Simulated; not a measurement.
Values are calculated unless marked as measured or tabulated.
Og I, configuration [Rn] 5f14 6d10 7s2 7p6 (a chosen configuration; the ground configuration is not known).

Code: a radial shooting solver on a logarithmic mesh with Libxc functionals. Model: non-relativistic Kohn-Sham, r2SCAN, spin-polarised, spherical densities, point nucleus; meta-GGA in the generalised Kohn-Sham scheme; relativity is left out, which matters for an element this heavy.

Energy parts (eV):
| part | energy |
|---|---|
| total | -1260711.55 |
| kinetic | 1260519.18 |
| electron-nucleus | -2982636.71 |
| Hartree | 479141.15 |
| exchange-correlation | -17735.17 |

Orbitals (lengths in bohr, moments of r in powers of bohr; <r^-3> diverges for s and p1/2):
orbital  occ.  eigenvalue (eV)   <1/r>  <r^-3>
1s          2        -168569.7   117.4       -
2s          2        -30822.04   28.14       -
2p          6        -30048.87   28.19   61100
3s          2        -8493.283   11.33       -
3p          6        -8095.310   11.30   14580
3d         10        -7351.679   11.28    2716
4s          2        -2498.949   5.396       -
4p          6        -2299.384   5.328    4245
4d         10        -1924.058   5.206   748.3
4f         14        -1395.344   5.037   216.1
5s          2        -669.2003   2.703       -
5p          6        -578.3974   2.625    1241
5d         10        -412.0579   2.463   200.3
5f         14        -194.5625   2.177   47.26
6s          2        -135.4406   1.288       -
6p          6        -102.1019   1.207   283.7
6d         10         -46.2817   1.021   36.16
7s          2         -15.3886  0.5278       -
7p          6          -7.5949  0.4470   34.50

The highest occupied level is 7p at -7.595 eV. Virial ratio -V/T = 2.00015. The electron density at the nucleus is 1.196e+06 e/bohr^3.

Timing: the calculation behind this took 0.24 s (wall time) on one thread (processor not recorded).
